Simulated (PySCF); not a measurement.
thiooxirane (C2H4S), singlet, geometry from GFN2-xTB.

Input for PySCF:
```python
from pyscf import gto, scf, mp

mol = gto.M(
    atom='''
C     0.011731   -0.727088   -0.798507
S     0.002623   -0.013849    0.853379
C    -0.016566    0.752614   -0.774407
H    -0.888815   -1.259810   -1.072144
H     0.930506   -1.224936   -1.077171
H     0.882335    1.294024   -1.036144
H    -0.936987    1.259150   -1.031117
''',
    basis='3-21g',
    charge=0,
    spin=0,
    verbose=4,
)

mf = scf.RHF(mol)
mf.kernel()

pt = mp.MP2(mf, frozen=7)
pt.kernel()
print('E(MP2) = %.10f' % pt.e_tot)
mf.analyze()
```

Task: What does this run give for the SCF-reference dipole moment, SCF-reference HOMO-LUMO gap, number of basis functions, nuclear repulsion energy, SCF-reference HOMO energy, MP2 correlation energy?

Result: 
```
Quantity                          Result
---------------------------  -----------
SCF-reference dipole moment       2.25 D
SCF-reference HOMO-LUMO gap     14.21 eV
number of basis functions             39
nuclear repulsion energy     101.9243 Eh
SCF-reference HOMO energy       -9.53 eV
MP2 correlation energy        -0.2371 Eh
```
